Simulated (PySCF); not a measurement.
**NMR parameters of (Me2In-mu-TeMe)2**

(Me2In-mu-TeMe)2, C6H18In2Te2, point group C1.

Geometry (Å), atoms numbered from 1 in this order:
```xyz
28

In    0.861   -1.341   -1.052
C     0.573   -3.480   -0.863
C     1.985   -0.122   -2.448
Te   -1.799   -0.128   -0.995
C    -1.419    1.347   -2.537
In   -0.582    1.380    1.192
C    -1.856    1.132    2.926
C     0.279    3.124    0.236
Te    1.636   -0.459    1.611
C     0.425   -1.942    2.628
H     1.532   -3.974   -0.651
H     0.158   -3.891   -1.795
H    -0.126   -3.697   -0.043
H     1.546   -0.185   -3.455
H     1.985    0.929   -2.127
H     3.026   -0.474   -2.496
H    -0.426    1.787   -2.397
H    -2.192    2.122   -2.465
H    -1.479    0.847   -3.511
H    -2.799    1.681    2.784
H    -1.354    1.516    3.826
H    -2.091    0.069    3.078
H    -0.510    3.742   -0.218
H     0.817    3.731    0.979
H     0.988    2.822   -0.549
H     0.273   -1.612    3.662
H     0.963   -2.898    2.609
H    -0.543   -2.047    2.122
```

GIAO calculations in PySCF 2.14 on the PBE0-D3(BJ)/def2-SVP structure: isolated species, scalar relativity only through the core potential, equivalent atoms averaged; basis pcSseg-1 (def2-TZVP on In, def2-TZVP on Te).

**Question.** Give the isotropic shieldings (ppm) with B3LYP, PBE0.

**Answer.** 
| atoms | environment | B3LYP | PBE0 |
| --- | --- | --- | --- |
| C5/C10 | carbon bonded to Te, 3 H | 181.8 | 187.5 |
| C2/C3/C7/C8 | carbon bonded to In, 3 H | 184.8 | 191.0 |
| H17/H18/H19/H26/H27/H28 | hydrogen on a carbon bonded to Te | 29.96 | 29.85 |
| H11/H12/H13/H14/H15/H16/H20/H21/H22/H23/H24/H25 | hydrogen on a carbon bonded to In | 31.19 | 31.12 |
| HOMO–LUMO gap (eV) | – | 4.99 | 5.38 |

**Question.** And the chemical shifts, against references computed in the same way?

**Answer.** 
```json
{"atoms": "C5/C10", "nucleus, reference": "13C, TMS", "B3LYP": "-2.6", "PBE0": "-3.1"}
{"atoms": "C2/C3/C7/C8", "nucleus, reference": "13C, TMS", "B3LYP": "-5.6", "PBE0": "-6.6"}
{"atoms": "H17/H18/H19/H26/H27/H28", "nucleus, reference": "1H, TMS", "B3LYP": "1.42", "PBE0": "1.41"}
{"atoms": "H11/H12/H13/H14/H15/H16/H20/H21/H22/H23/H24/H25", "nucleus, reference": "1H, TMS", "B3LYP": "0.20", "PBE0": "0.15"}
```

**Question.** Which part of the shielding of C5/C10 depends on the functional?

**Answer.** Diamagnetic: B3LYP 250, PBE0 250 ppm; paramagnetic: B3LYP -68, PBE0 -63 ppm. The diamagnetic part, set mainly by inner electrons, hardly moves; the paramagnetic part goes with low-lying magnetically allowed excitations and carries the spread.

In, Te is described by an effective core potential, so it has no shielding of its own here; spin–orbit effects on the atoms bonded to it, which can be large, are absent, and the values of these neighbours are rough.

Of two timed runs behind this (inputs of 28 atoms), the shorter took 4.4 min of wall time and the longer 4.8 min, on 2 threads of Intel Xeon Platinum 8259CL. The hosts were shared with other jobs, which can slow a run.
